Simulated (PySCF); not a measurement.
An unknown gives this computed stick spectrum. Theory: TDDFT wB97X-D/def2-SVPD, vertical, gas phase, core orbitals frozen in the response in PySCF 2.14.0, density-fitted response routines. Geometries: PBE0-D3(BJ)/def2-SVP, one conformer each. Relativistic effects are left out although some hold elements past zinc.

```
state  E (eV)       f  main configurations (H = HOMO, L = LUMO)
   S1    7.41  0.0017                H-1→L (62%), H-1→L+1 (23%)
   S2    7.46  0.0093                    H→L (59%), H→L+1 (17%)
   S3    8.01   0.014       H→L+2 (42%), H→L+1 (32%), H→L (10%)
   S4    8.11   0.022     H-2→L (48%), H→L (11%), H-2→L+1 (10%)
   S5    8.24  0.0098              H-1→L+2 (32%), H-1→L+1 (22%)
   S6    8.31   0.045  H-3→L (13%), H-1→L+4 (12%), H-1→L+3 (9%)
   S7    8.49   0.187                  H→L+2 (28%), H→L+1 (19%)
   S8    8.63   0.084   H-1→L+3 (16%), H-2→L (16%), H-3→L (15%)
   S9    8.66   0.050                  H→L+3 (28%), H-3→L (16%)
  S10    8.70   0.072                               H-4→L (19%)
```

Triplets computed (Tamm–Dancoff): 7.13, 7.19, 7.69, 7.75 eV.

Question: Which structure fits? All have the formula CH10GeOSi2.
A. `CO[SiH2][SiH2][GeH3]`
B. `C[SiH2][Si@H](O)[GeH3]`
C. `[SiH3]O[SiH2][CH2][GeH3]`
D. `CO[Si@H]([SiH3])[GeH3]`
E. `C[Si@@H]([GeH3])O[SiH3]`

Answer: C. Its S1, at 7.41 eV, is the highest among the candidates; the nearest of the others has S1 at 6.51 eV. S1 is HOMO-1→LUMO (62%), HOMO-1→LUMO+1 (23%). Löwdin shares by element: HOMO carbon 23%, oxygen 17%, silicon 16% or more, hydrogen 10% or more (atoms not listed hold the other 34%); LUMO silicon 31%, germanium 21%, oxygen 7% (atoms not listed hold the other 40%). At the same level the other candidates give, for their lowest levels:
- `CO[Si@H]([SiH3])[GeH3]`: 5.98 eV (f 0.031); 6.58 eV (f 0.006); 6.70 eV (f 0.162); 7.09 eV (f 0.047); 7.31 eV (f 0.129); T1 5.40 eV; HOMO -9.29, LUMO 1.18 eV
- `C[SiH2][Si@H](O)[GeH3]`: 5.71 eV (f 0.022); 6.36 eV (f 0.006); 6.72 eV (f 0.156); 6.92 eV (f 0.077); 7.30 eV (f 0.015); T1 5.19 eV; HOMO -9.21, LUMO 0.98 eV
- `CO[SiH2][SiH2][GeH3]`: 6.51 eV (f 0.052); 6.78 eV (f 0.001); 7.03 eV (f 0.001); 7.18 eV (f 0.125); 7.47 eV (f 0.060); T1 5.81 eV; HOMO -9.66, LUMO 1.11 eV
- `C[Si@@H]([GeH3])O[SiH3]`: 6.42 eV (f 0.018); 6.87 eV (f 0.036); 7.23 eV (f 0.008); 7.29 eV (f 0.074); 7.72 eV (f 0.104); T1 5.84 eV; HOMO -9.45, LUMO 1.42 eV

Shape of the structure used: `[SiH3:1][O:2][SiH2:3][CH2:4][GeH3:5]`: Si1–O2–Si3–C4 -26°, O2–Si3–C4–Ge5 62°.

Without π bonds the low states are Rydberg-like; a valence basis with one diffuse set may place them up to an eV too high.

Timing: 5 timed runs behind this (TDDFT wB97X-D/def2-SVPD; inputs of 15 atoms) needed 2 to 4.6 min of wall time each (median 3.5 min), on one thread of various Arm Neoverse processors. The hosts were shared with other jobs.
